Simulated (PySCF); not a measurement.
PySCF job for hexamethyldisiloxane (C₆H₁₈OSi₂), SMILES O([Si](C)(C)C)[Si](C)(C)C, PBE0/pcSseg-1. Coordinates come from a B3LYP-D3(BJ)/def2-SVP optimisation. One conformer was computed; it need not be the lowest.

```python
import numpy as np
from pyscf import gto, scf, dft
from pyscf.prop.nmr import rks as nmr

mol = gto.M(
    atom='''
    C    -0.52841093   -2.66338731   -1.51079385
    Si   -0.00153154   -1.58022232   -0.07273414
    C     1.73347753   -2.03117285    0.49731323
    C    -1.21312867   -1.74085164    1.36044913
    O     0.00000001    0.00000000   -0.61379529
    Si    0.00153154    1.58022231   -0.07273414
    C     0.52841100    2.66338731   -1.51079383
    C    -1.73347755    2.03117285    0.49731317
    C     1.21312861    1.74085165    1.36044917
    H    -0.53728973   -3.72874510   -1.22702671
    H    -1.53981372   -2.39323570   -1.85513791
    H     0.16073870   -2.54308557   -2.36231022
    H     1.78624858   -3.08095895    0.83066948
    H     2.05126521   -1.39301297    1.33776866
    H     2.46007689   -1.89805029   -0.32077037
    H    -1.26639155   -2.77969069    1.72619377
    H    -0.91142166   -1.10342281    2.20807941
    H    -2.22743298   -1.43714218    1.05418198
    H     1.53981379    2.39323570   -1.85513785
    H     0.53728977    3.72874509   -1.22702669
    H    -0.16073861    2.54308556   -2.36231023
    H    -1.78624862    3.08095895    0.83066940
    H    -2.46007688    1.89805028   -0.32077048
    H    -2.05126527    1.39301297    1.33776857
    H     1.26639148    2.77969069    1.72619382
    H     2.22743293    1.43714219    1.05418207
    H     0.91142157    1.10342281    2.20807945
    ''',
    basis='pcSseg-1',
    charge=0,
    spin=0,
    max_memory=1600,
    verbose=3,
)
mf = dft.RKS(mol, xc='pbe0').density_fit(auxbasis='def2-universal-jkfit')
mf.grids.level = 3
mf.conv_tol = 1e-10
mf.max_cycle = 100
mf.kernel()
n = nmr.NMR(mf)
n.verbose = 2
n.max_cycle_cphf = 60
sigma = n.kernel()
print('atom   isotropic/ppm   span/ppm')
for i, s in enumerate(sigma):
    w = np.linalg.eigvalsh((s + s.T) / 2)
    print(f'{mol.atom_symbol(i):2s}{i + 1:3d} {w.mean():14.3f} {w[2] - w[0]:11.3f}')
```

Log of the run:

```
converged SCF energy = -893.172333337169
atom   isotropic/ppm   span/ppm
C   1        182.384      17.218
Si  2        336.248      44.792
C   3        181.652      16.102
C   4        181.520      13.960
O   5        255.172      35.844
Si  6        336.248      44.792
C   7        182.384      17.218
C   8        181.652      16.102
C   9        181.520      13.960
H  10         31.464      11.123
H  11         31.000      10.332
H  12         30.951      10.321
H  13         31.404      11.328
H  14         31.077       9.774
H  15         30.996       9.429
H  16         31.332      11.452
H  17         31.110       8.724
H  18         31.012       9.137
H  19         31.000      10.332
H  20         31.464      11.123
H  21         30.951      10.321
H  22         31.404      11.328
H  23         30.996       9.429
H  24         31.077       9.774
H  25         31.332      11.452
H  26         31.012       9.137
H  27         31.110       8.724
```

The run converged.

Cost: very roughly 5 core-minutes.
